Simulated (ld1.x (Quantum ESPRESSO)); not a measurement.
# Am (Z = 95), TM semilocal: configuration errors across variants

Am, norm-conserving Troullier–Martins (semilocal form), made with ld1.x (Quantum ESPRESSO) 7.5 (PBE, scalar-relativistic). Core [Xe] 4f14 5d10 6s2, reference 5f7 6p6 6d0.5 7s1.5 7p0. Waves: 7s (bound): rc 3.10 bohr; 6p (bound): rc 2.45 bohr; 5f (bound): rc 1.25 bohr; 6d (bound): rc 3.75 bohr. Local part: the d channel. Core correction: none.

All-electron excitation energies from the reference (eV): (1) 5f7 6p6 6d0 7s2 7p0 -1.356; (2) 5f7 6p6 6d0 7s1 7p0 5.036; (3) 5f7 6p6 6d0 7s0 7p0 16.912; (4) 5f7 6p6 6d0 7s1.5 7p0 1.195; (5) 5f6 6p6 6d0 7s0 7p0 39.604; (6) 5f6 6p6 6d1 7s1 7p0 8.326.

In the semilocal form every listed channel keeps its own potential, so the choice of the local channel does not act on these tests. It acts once the file is put into the separable form.

A semilocal file is local in each channel, so a ghost entry of none says nothing of the separable form that plane-wave codes build from it.

Tests that are not counted but printed errors over 1 eV. “base”: 5f7 6p6 6d0 7s1 7p1 (an occupied level unbound or not found, printed error -8.0 eV). “all radii scaled by about 1.13 (s 3.50, p 2.76, d 4.22, f 1.40 bohr)”: 5f7 6p6 6d0 7s1 7p1 (an occupied level unbound or not found, printed error -12.8 eV). “core correction a·sin(br)/r model core inside 1.46 bohr”: 5f7 6p6 6d0 7s1 7p1 (solver errors, printed error -12.8 eV). “wave 6p (bound): rc 2.45 bohr becomes 6p (bound): rc 3.02 bohr”: 5f7 6p6 6d0 7s1 7p1 (an occupied level unbound or not found, printed error -12.8 eV). “local potential the s channel”: 5f7 6p6 6d0 7s1 7p1 (solver errors, printed error -12.8 eV).

4 further variants failed, have other tests or too few solved ones, and are left out.

Errors AE − PS in meV (a dash: test not solved or not reliable):

| change | (1) | (2) | (3) | (4) | (5) | (6) | bound ghosts |
| --- | --- | --- | --- | --- | --- | --- | --- |
| base | +0.7 | -2.5 | -15 | -0.3 | +183 | +41 | none |
| form changed from semilocal to separable (Kleinman–Bylander), still TM; local potential all-electron potential smoothed inside 3.75 bohr (lloc = -2) | +0.4 | -3.5 | -20 | -0.7 | -157 | -179 | none |
| all radii scaled by about 1.13 (s 3.50, p 2.76, d 4.22, f 1.40 bohr) | +1.5 | -1.0 | -12 | +0.7 | +239 | +28 | none |
| core correction a·sin(br)/r model core inside 1.46 bohr | +0.4 | -5.0 | -35 | -0.9 | +132 | +31 | none |
| wave 6p (bound): rc 2.45 bohr becomes 6p (bound): rc 3.02 bohr | +0.8 | -2.4 | -15 | -0.3 | +231 | +66 | none |
| local potential the s channel | +0.7 | -2.5 | -15 | -0.3 | +183 | +41 | none |
| wave 6d (bound): rc 3.75 bohr becomes 6d (bound): rc 2.64 bohr | +0.5 | -2.8 | -16 | -0.5 | +178 | +48 | none |

Question: Give the same row for: wave 5f (bound): rc 1.25 bohr becomes 5f (bound): rc 0.82 bohr.

Answer: +0.7, -2.2, -15, -0.2, +203, +55; bound ghosts: none. Not counted: 5f7 6p6 6d0 7s1 7p1 (solver errors, printed error -12.8 eV).

Run times: 8 timed runs behind this took 2.8 to 7.9 s of wall time each (median 4.7 s), on one thread (processor not recorded).
